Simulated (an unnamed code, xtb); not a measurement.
One start, two levels: CH7ClSi2 (intended: SMILES C[SiH2][SiH2]Cl), positions of C1 and Si3 exchanged.

```xyz
11

C     -0.1844     1.4607    -0.9218
Si    -0.7769    -0.3119     0.2992
Si     0.7572    -1.2217     0.8481
Cl     0.9110     0.8188    -2.5862
H      1.3904    -0.5441     1.4568
H      0.4664    -2.1027     1.4560
H      1.3257    -1.5580    -0.0432
H     -1.6131    -1.2077    -0.5132
H     -1.5318     0.1349     1.4791
H      0.6455     2.3587    -0.1051
H     -1.3902     2.1730    -1.3697
```
Charge 0, spin multiplicity 1.

With GFN2-xTB in xtb the first stationary point (minimum) lies 1779.8 kJ/mol below the start; it keeps the neighbours that the exchange gave each atom, and so is an isomer of the intended structure (relative to that: lost C1–H5, C1–H6, C1–H7, Si3–Cl4 …; formed C1–Cl4, C1–H10, C1–H11, Si3–H5 …), SMILES [SiH3][SiH2]CCl; point group C1.

Problem. What does B3LYP (VWN5)/def2-TZVP, restricted in the unnamed code give from the same start?

Solution. The same connectivity: the first stationary point (minimum) lies 1266.6 kJ/mol below the start; it is again the isomer made by the exchange (relative to the intended structure: lost C1–H5, C1–H6, C1–H7, Si3–Cl4 …; formed C1–Cl4, C1–H10, C1–H11, Si3–H5 …), SMILES [SiH3][SiH2]CCl; point group C1.
Distances (Å): C1–Si2 1.899, C1–Cl4 1.812, C1–H10 1.089, C1–H11 1.089, Si2–Si3 2.352, Si2–H8 1.483, Si2–H9 1.489, Si3–H5 1.485, Si3–H6 1.485, Si3–H7 1.481; angles (°): Si2–C1–Cl4 110.9, Si2–C1–H10 112.1, Si2–C1–H11 111.6, Cl4–C1–H10 106.8, Cl4–C1–H11 106.8, H10–C1–H11 108.4, C1–Si2–Si3 112.4, C1–Si2–H8 108.6, C1–Si2–H9 106.9, Si3–Si2–H8 110.8, Si3–Si2–H9 109.7, H8–Si2–H9 108.3, Si2–Si3–H5 109.9, Si2–Si3–H6 108.9 (the first ones only). B3LYP (VWN5): Another start of this set ends 165.2 kJ/mol lower at this level (the intended structure, SMILES C[SiH2][SiH2]Cl; C1). Bonds are judged by distance (1.2 times the sum of covalent radii, 1.32 for bridging hydrogen, 1.5 where pieces are held stiffly; atoms across a flat four-ring of two O, N, S or halogen bridges, and doubly bridged s-block atoms, are not joined).
